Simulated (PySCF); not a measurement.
Finite-field polarisability of Te (tellurium, neutral)

[Kr] 4d10 5s2 5p4, high-spin 3P determinant. Calculation: PySCF 2.14, in aug-cc-pVQZ-DK3; scalar relativity by spin-free X2C-1e. Frozen: [Kr] 4d10. Energy changes in a uniform field (μhartree):

```
axis  F (au)        HF       MP2      CCSD   CCSD(T)
   x  0.0024  -103.289  -105.107  -104.807  -105.345
   x  0.0048  -413.347  -420.642  -419.444  -421.599
   y  0.0022  -102.520  -104.624  -103.839  -104.613
   y  0.0044  -410.453  -418.903  -415.742  -418.855
```

By symmetry the remaining axis equals x.

Task: Derive α along x at CCSD(T) from the two fields.

Result: With ΔE = −αF²/2 − γF⁴/24, α = −(16 ΔE(F) − ΔE(2F))/(6F²) = 36.57 bohr³.

Task: And the mean polarisability at each level?

Result: The components xx, yy, zz at CCSD(T) are 36.57, 43.21, 36.57, the third axis being equal by symmetry to one of the two computed. Means: HF 38.02, MP2 38.73, CCSD 38.56, CCSD(T) 38.79 bohr³. Reference: 38 ± 4 bohr³ (recommended; Schwerdtfeger and Nagle, table of static dipole polarizabilities (2023 update)).

Timing: the PySCF run behind this needed 3 min on one thread of Arm Neoverse N1. The host was shared with other jobs, which can slow a run. Work shared with other runs, such as the integrals, isn't counted.
